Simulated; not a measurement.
Cl$_{3}$NbO (SMILES [O]=[Nb]([Cl])([Cl])[Cl]), singlet, geometry from GFN2-xTB (such geometries of metal compounds can be far from the true shape) (core potentials on Nb).

The program was given this input:
Input:
```yaml
crystal:
  periodic: [false, false, false]
  atoms:
    - {symbol: Nb, position_ang: [0.24007063, -0.10404666, -0.12692450]}
    - {symbol: O, position_ang: [1.62517328, -0.70435045, -0.85922341]}
    - {symbol: Cl, position_ang: [0.67383078, 0.90501679, 1.77581036]}
    - {symbol: Cl, position_ang: [-0.80064917, 1.36296239, -1.38848845]}
    - {symbol: Cl, position_ang: [-1.21696291, -1.68558407, 0.32313055]}
basis:
  gaussian:
    orbitals: def2-SVP
hamiltonian:
  xc: hf
```

Task: Give the total energy at the level HF/def2-SVP.

Result: -1509.450911 Ha

Task: What is the computed number of basis functions (HF/def2-SVP)?

Result: 99
